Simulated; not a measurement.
The numbers below are computed, except where a source is named.
Q: Ionisation of Pa, [Rn] 5f2 6d1 7s2, to Pa+, [Rn] 5f2 7s2, under several functionals. Scalar-relativistic Kohn-Sham, spin-unpolarised, spherical densities, point nucleus; a radial shooting solver on a logarithmic mesh with Libxc functionals. Known Delta-SCF values: RPBE 5.325 eV. What does HCTH/407 give, and what is its highest occupied eigenvalue?

A: 5.442 eV by Delta-SCF; the 6d eigenvalue is -2.427 eV. NIST: 5.9 eV (semi-empirical).

Beside tabulated values, note that spin-unpolarised runs miss the spin-polarisation part of the exchange energy of open shells, and scalar-relativistic runs lack spin-orbit coupling.

Cost: 14 timed runs behind this needed 0.19 to 0.28 s of wall time each (median 0.23 s), on one thread (processor not recorded).
